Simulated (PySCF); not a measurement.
Spectra and structures to be paired. Level of theory: PySCF 2.14.0, density-fitted response routines, TDDFT PBE0/def2-SVPD, vertical, gas phase, core orbitals frozen in the response. Geometries: PBE0-D3(BJ)/def2-SVP; one conformer of each isolated species. Triplets are in the Tamm–Dancoff approximation. Atoms past krypton carry core potentials; spin–orbit coupling is left out. Ions are computed without counter-ions or solvent.

A. `[SiH3][SiH]([SiH2]N(C)C)[SiH3]`
B. `CSC1CCC1`
C. `N#CCB(Cl)Cl`
D. `[O+]#CCB(F)F`
E. `[H][Zr]([H])([O]C)[O]C`

Lowest singlet levels (six at most, fewer where fewer were computed) with oscillator strengths:

1. 174 nm (f 0.000); 159 nm (f 0.086); 145 nm (f 0.000); 144 nm (f 0.013); 141 nm (f 0.002); 139 nm (f 0.006); T1 6.78 eV
2. 258 nm (f 0.008); 233 nm (f 0.007); 228 nm (f 0.009); 220 nm (f 0.010); 211 nm (f 0.014); 206 nm (f 0.010); T1 4.57 eV
3. 284 nm (f 0.000); 237 nm (f 0.043); 232 nm (f 0.002); 219 nm (f 0.000); 213 nm (f 0.000); 204 nm (f 0.009); T1 3.94 eV
4. 234 nm (f 0.000); 212 nm (f 0.017); 197 nm (f 0.027); 195 nm (f 0.014); 187 nm (f 0.003); 177 nm (f 0.009); T1 4.87 eV
5. 211 nm (f 0.000); 208 nm (f 0.000); 190 nm (f 0.026); 184 nm (f 0.001); 176 nm (f 0.133); 166 nm (f 0.000); T1 5.60 eV

**Question.** Match each spectrum to its molecule.

**Answer.** 1 = D, 2 = A, 3 = E, 4 = B, 5 = C.
- A: S1 at 4.80 eV, HOMO→LUMO (96%); Löwdin shares by element: HOMO nitrogen 50%, carbon 16%, silicon 8% or more (atoms not listed hold the other 25%); LUMO silicon 54% or more, hydrogen 6% or more (atoms not listed hold the other 40%); HOMO -6.39 and LUMO -0.41 eV.
- B: S1 at 5.30 eV, HOMO→LUMO (90%); Löwdin shares by element: HOMO sulfur 68%, carbon 23% or more; LUMO sulfur 46%, carbon 13% or more, hydrogen 12% or more (atoms not listed hold the other 29%); HOMO -6.22 and LUMO 0.52 eV.
- C: S1 at 5.86 eV, HOMO→LUMO (49%), HOMO-1→LUMO (24%), HOMO-2→LUMO (24%); Löwdin shares by element: HOMO nitrogen 33%, carbon 32%, chlorine 22% or more; LUMO boron 45%, chlorine 37%, carbon 11% or more; HOMO -9.41 and LUMO -2.06 eV.
- D: S1 at 7.14 eV, HOMO→LUMO (97%); Löwdin shares by element: HOMO fluorine 44%, carbon 26% or more, boron 14% (atoms not listed hold the other 16%); LUMO carbon 56%, oxygen 34%, hydrogen 5% or more; HOMO -17.07 and LUMO -8.27 eV; point group Cs, 2 of its 6 listed states under f = 0.0005.
- E: S1 at 4.37 eV, HOMO→LUMO (97%); for S1 the Löwdin share of zirconium is 43% in HOMO and 79% in LUMO; HOMO -7.44 and LUMO -1.23 eV.

Time and hardware: 5 timed runs behind this (TDDFT PBE0/def2-SVPD; inputs of 8 to 22 atoms) took 42 s to 3 min of wall time each (median 70 s), on one thread of AMD EPYC or AMD EPYC 7R43 (where recorded). Some hosts were shared, so the times are rough.
